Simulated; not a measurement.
A set of 12 reactions (group exchange), with CCSD(T)/CBS values in kJ/mol:

| reaction | ΔE |
| --- | --- |
| `FC[SiH]([SiH3])S` + `C#CCOC` → `CO[SiH]([SiH3])S` + `C#CCCF` | -177.0 |
| `[CH3][GaH][CH2]S` + `C#CSS` → `[CH3][GaH][S]S` + `C#CCS` | -105.7 |
| `[NH2][SnH2][NH2]` + `O/C=C\F` → `[NH2][SnH2][OH]` + `N/C=C\F` | -42.1 |
| `C[SiH2]NCF` + `CB(F)F` → `C[SiH2]CB(F)F` + `NCF` | 37.3 |
| `Cl[Si](Cl)(Cl)I` + `CC(C)I` → `Cl[Si](Cl)(I)I` + `CC(C)Cl` | 27.6 |
| `C[Si](C)(O)P` + `[GeH3][SeH]` → `[CH3][GeH2][SeH]` + `C[SiH](O)P` | 8.4 |
| `[NH2][Al]([OH])[SiH3]` + `C=C(F)SC` → `[NH2][Al]([OH])[F]` + `C=C([SiH3])SC` | -251.6 |
| `N[SiH2]S[SiH](N)O` + `C=NCF` → `C=NC(F)[SiH2]N` + `N[SiH](O)S` | 100.1 |
| `O[SiH2]O` + `CN[SiH2][AlH2]` → `O[SiH2]N[SiH2][AlH2]` + CH₃OH | 47.1 |
| `N[SiH2][SbH][OH]` + `CC(O)F` → `CC(F)[SiH2]N` + `[OH][SbH][OH]` | -20.0 |
| `OB(O)F` + `[InH3]` → `O[B](F)[InH2]` + H₂O | 137.9 |
| `OC1([SeH])CC1` + `[F][AlH2]` → `[F][AlH][SeH]` + `OC1CC1` | -157.9 |

Computed with an electronic-structure code on PBE0-D4/def2-TZVP structures; ΔE is electronic, products minus reactants. CCSD(T)/CBS is the MP2 limit (def2-TZVPP, def2-QZVPP) plus CCSD(T) − MP2 in def2-TZVPP, frozen cores. This one scheme is used for every species. Double bonds are as drawn, so ΔE can hold a change between cis and trans. DFT in def2-TZVPP. B3LYP here is the variant with VWN-RPA as its local correlation; programs differ in this. def2 core potentials past Kr. For Ga, Ge, I, In, Sb, Se, Sn outer-core shells are correlated without core-valence functions, which leaves a few kJ/mol of doubt a bond. Scalar relativity is left out up to krypton. One conformer a species, not always the lowest. Close contacts that the SMILES don't draw, and that count in the energies: S···Ga 2.67 Å in `[CH3][GaH][CH2]S`.

(1) Give the mean, mean absolute and largest difference (level minus CCSD(T)/CBS, kJ/mol) for: r2SCAN-D4, PBE0-D4, B3LYP-D4, ωB97X-V, B2PLYP, PBE, r2SCAN, B3LYP, SCS-MP2/def2-TZVPP, CCSD/def2-TZVPP, HF/def2-QZVPP, MP2/def2-QZVPP, SCS-MP2/def2-QZVPP, HF/CBS(def2). (Best estimate.)

The largest T1 diagnostic in the set is 0.015, for `[OH][SbH][OH]` (customary mark 0.02).

CCSD(T)/CBS is a level of theory with its own doubt, and the functionals carry their triple-zeta basis error, so these figures describe this set and don't rank the functionals.

Results:

(1) Computed: 
| level | mean | mean absolute | largest |
| --- | --- | --- | --- |
| r2SCAN-D4 | 4.0 | 5.3 | 21.2 |
| PBE0-D4 | 4.5 | 7.1 | 30.0 |
| B3LYP-D4 | 2.6 | 4.2 | 14.9 |
| ωB97X-V | 3.0 | 5.0 | 22.3 |
| B2PLYP | 1.6 | 2.7 | 9.9 |
| PBE | 5.5 | 8.8 | 47.1 |
| r2SCAN | 4.0 | 5.5 | 22.6 |
| B3LYP | 2.5 | 5.6 | 24.6 |
| SCS-MP2/def2-TZVPP | 0.6 | 3.3 | 8.0 |
| CCSD/def2-TZVPP | 1.8 | 3.3 | 10.2 |
| HF/def2-QZVPP | -0.3 | 10.3 | 37.7 |
| MP2/def2-QZVPP | -1.3 | 4.3 | -19.2 |
| SCS-MP2/def2-QZVPP | -1.1 | 3.6 | -12.8 |
| HF/CBS(def2) | -0.4 | 10.2 | 37.7 |

Wall times of runs on species here (3 to 14 atoms): PBE0-D4/def2-TZVPP single point (48 runs), 0.2 to 15 s each on 2 to 4 threads, plus one NVIDIA H100 GPU for 3 of the runs; r2SCAN-D4/def2-TZVPP single point (48 runs), 0.45 to 29 s each on 2 to 4 threads, plus one NVIDIA H100 GPU for 3 of the runs; wB97X-V/def2-TZVPP single point (48 runs), 0.5 to 25 s each on 2 to 4 threads, plus one NVIDIA H100 GPU for 3 of the runs; CCSD(T)/def2-QZVPP single point (4 runs), 1.4 to 87 s each on 2 to 4 threads; PBE0-D4/def2-TZVP relaxation (48 runs), 0.8 s to 4.1 min each on 2 to 4 threads, plus one NVIDIA H100 GPU for 3 of the runs; PBE0-D4/def2-TZVP vibrational analysis (36 runs), 0.8 s to 10 min each on 2 to 4 threads. They ran on various AMD EPYC, Arm Neoverse and Intel Xeon processors (where recorded). Some hosts and some GPUs were shared with other jobs. The program was a development build.
